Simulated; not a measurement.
All-electron atom: Hs+ in [Rn] 5f14 6d6 7s1 (not the ground configuration).

Calculated with a radial shooting solver on a logarithmic mesh with Libxc functionals: scalar-relativistic Kohn-Sham, SCAN, spin-unpolarised, spherical densities, finite nucleus; meta-GGA in the generalised Kohn-Sham scheme; Fermi nuclear charge, rms radius 5.97 fm (estimated from 0.836 A^(1/3) + 0.57 fm).

Energy parts (eV):
part                       energy
total                 -1157329.47
kinetic                1486520.82
electron-nucleus      -3042995.12
Hartree                 416485.60
exchange-correlation    -17340.77

Orbitals (lengths in bohr, moments of r in powers of bohr; r(90%) holds 90 % of the orbital's charge):
orbital  occ.  eigenvalue (eV)  r(90%)       <r^4>      <r>
1s          2        -174302.2  0.0199   7.846e-08  0.01051
2s          2        -34903.59  0.0696   9.783e-06  0.04406
2p          6        -26888.91  0.0717  0.00001108  0.04358
3s          2        -9277.518   0.169   0.0003460   0.1146
3p          6        -7121.566   0.185   0.0004872   0.1231
3d         10        -5704.208   0.175   0.0003900   0.1133
4s          2        -2604.616   0.350    0.006516   0.2448
4p          6        -1904.662   0.391     0.01015   0.2717
4d         10        -1362.286   0.413     0.01240   0.2807
4f         14        -844.6067   0.408     0.01166   0.2680
5s          2        -652.2447   0.686     0.09840   0.4884
5p          6        -423.2652   0.791      0.1734   0.5596
5d         10        -229.1639   0.916      0.3081   0.6353
5f         14         -51.3350    1.22       1.014   0.8006
6s          2        -111.8639    1.46       1.994    1.031
6p          6         -55.3093    1.87       5.423    1.304
6d          6         -13.3162    3.03       36.71    1.985
7s          1         -15.4970    3.75       85.35    2.596

The highest occupied level is 6d at -13.316 eV. Summed over all electrons, <r^2> = 69.64 bohr^2, which gives a Langevin (diamagnetic) susceptibility term of -55.2 x 10^-6 cm^3/mol. The electron density at the nucleus is 2.819e+07 e/bohr^3 (large components only). The density falls to 0.001 e/bohr^3 at r = 4.22 bohr.

Timing: the calculation behind this took 0.23 s of wall time on one thread (processor not recorded).
